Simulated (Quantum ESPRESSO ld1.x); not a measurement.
The numbers below are computed, except where a source is named.
Question: The aim is neutral francium in [Rn] 7s1. What will ld1.x (Quantum ESPRESSO 7.5) do with this input?

```
 &input
    zed=87.0,
    iswitch=1,
    rel=0,
    lsd=2,
    dft='PZ',
    config='[Rn] 7s1',
    prefix='ld1',
    max_out_wfc=37,
    file_charge='ld1.rho',
 /
```

Answer: Refused. The program stops in ld1_readin with "lsd not correct": lsd takes 0 or 1.

Output (excerpt):

```
     Program LD1 v.7.5 starts

 %%%%%%%%%%%%%%%%%%%%%%%%%%%%%%%%%%%%%%%%%%%%%%%%%%%%%%%%%%%%%%%%%%%%%%%%%%%%%%
     Error in routine ld1_readin (1):
     lsd not correct
 %%%%%%%%%%%%%%%%%%%%%%%%%%%%%%%%%%%%%%%%%%%%%%%%%%%%%%%%%%%%%%%%%%%%%%%%%%%%%%

     stopping ...
```

Run on one thread of a shared host, so times are rough (Intel(R) Xeon(R) Processor @ 2.60GHz): 0.33 s of CPU time, 0.75 s wall, peak memory 25 MiB.
